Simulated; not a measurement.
All-electron atom: the seaborgium ion Sg2+ in [Rn] 5f14 6d3 7d1 (not the ground configuration). Method: Dirac Kohn-Sham, Wu-Cohen GGA, spin-unpolarised, spherical densities, point nucleus; open shells fill j = l - 1/2 first; computed with a radial shooting solver on a logarithmic mesh with Libxc functionals.

Spin-orbit splittings of the eigenvalues, e(l+1/2) - e(l-1/2), with zeta = 2 splitting/(2l+1) and mean radii in bohr:

shell	occ.	splitting (eV)	zeta (eV)	<r> j=l-1/2	<r> j=l+1/2
2p	6	7997	5331	0.03519	0.04757
3p	6	1910	1273	0.1092	0.1313
3d	10	346.7	138.7	0.1122	0.1184
4p	6	531.9	354.6	0.2487	0.2898
4d	10	90.26	36.10	0.2821	0.2934
4f	14	25.90	7.399	0.2738	0.2792
5p	6	145.2	96.77	0.5177	0.6018
5d	10	20.99	8.398	0.6470	0.6741
5f	14	3.703	1.058	0.8522	0.8760
6p	6	25.34	16.90	1.180	1.431
6d	3	1.839	0.7358	1.943	2.053
7d	1	0.2482	0.09928	5.295	5.437

Run time: the run behind this took 0.34 s of wall time on one thread of Arm Neoverse N1. The host was shared with other jobs, which can slow a run.
